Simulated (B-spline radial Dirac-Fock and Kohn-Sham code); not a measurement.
Ionisation of each subshell: Bk²³⁺

System: Bk²³⁺ in the configuration [Xe] 4f14 5d6; nuclear rms radius 5.8153 fm (A = 247).

The run's input, task.json:

```json
{"items": [{
  "Z": 97,
  "q": 23,
  "cfg": [[1, 0, 2], [2, 0, 2], [2, 1, 6], [3, 0, 2], [3, 1, 6], [3, 2, 10], [4, 0, 2], [4, 1, 6], [4, 2, 10], [4, 3, 14], [5, 0, 2], [5, 1, 6], [5, 2, 6]],
  "A": 247,
  "rrms": 5.8153,
  "do": ["binding"]
}]}
```

Run with: `python xray_run.py task.json out`

Model: ΔSCF Dirac-Fock with Breit, self-energy and vacuum polarisation, finite nucleus, configuration average. Program: an atomic code on a B-spline grid. The model has no electron correlation. Energies are counted from the vacuum level.

All terms are in eV, carry their sign (relaxation lowers the binding energy) and add up to the binding energy; ⟨r⟩ is the mean radius of the orbital in the initial state.

```tsv
subshell	−ε (Koopmans)	relaxation	Breit	QED	binding energy	⟨r⟩ (bohr)
K (1s)	133114.3	-98.15	-578.61	-309.89	132127.7	0.013
L1 (2s)	26025.2	-54.24	-74.05	-53.12	25843.8	0.052
L2 (2p1/2)	25136.7	-60.45	-122.51	-5.60	24948.2	0.042
L3 (2p3/2)	20135.1	-53.27	-62.61	-7.27	20011.9	0.053
M1 (3s)	7180.7	-26.62	-15.15	-12.49	7126.5	0.136
M2 (3p1/2)	6776.0	-28.33	-25.34	-1.70	6720.6	0.127
M3 (3p3/2)	5595.4	-24.51	-12.16	-2.00	5556.7	0.146
M4 (3d3/2)	4966.6	-28.33	-11.05	0.82	?	0.126
M5 (3d5/2)	4736.3	-27.09	-7.38	0.27	4702.1	0.132
N1 (4s)	2329.4	-8.49	-3.76	-3.40	2313.7	0.293
N2 (4p1/2)	2142.5	-8.71	-6.32	-0.39	2127.0	0.290
N3 (4p3/2)	1820.5	-6.98	-2.68	-0.49	1810.4	0.326
N4 (4d3/2)	1524.6	-7.46	-2.11	0.25	1515.3	0.321
N5 (4d5/2)	1465.9	-6.94	-1.20	0.11	1457.9	0.331
N6 (4f5/2)	1077.1	-7.88	-0.32	0.24	1069.1	0.314
N7 (4f7/2)	1061.2	-7.61	0.09	0.18	1053.9	0.320
O1 (5s)	930.9	-1.36	-1.07	-0.96	927.5	0.586
O2 (5p1/2)	848.7	-1.33	-1.70	-0.10	845.6	0.600
O3 (5p3/2)	759.0	-1.00	-0.70	-0.13	757.2	0.662
O4,5 (5d)	628.0	-0.84	-0.34	0.05	626.8	0.717
```

Question: Which binding energy belongs in the row of M4 (3d3/2)?

Answer: 4928.0 eV, the sum of the terms in that row (to rounding).

For the deepest level, K (1s), the Breit terms make up -0.438 % of the binding energy, QED -0.235 % and orbital relaxation -0.074 %.

Spin-orbit splittings: 2p 4936.2 eV, 3p 1163.9 eV, 3d 226.0 eV, 4p 316.7 eV, 4d 57.37 eV, 4f 15.23 eV, 5p 88.40 eV.

Going to the tabulated ground configuration of the next ion removes an electron from O4,5 (5d), computed at 626.8 eV. NIST lists 621 ± 4 eV as the ionisation energy of this species (theoretical), -5.84 eV from the computed value. Where a p, d or f shell is open in either ion the computed value averages over both j values and all terms, while the table refers to the lowest levels; that difference holds spin-orbit splitting (largest in heavy or highly charged ions), term energies where several electrons share open shells, and correlation, and it can reach 10 % or more.
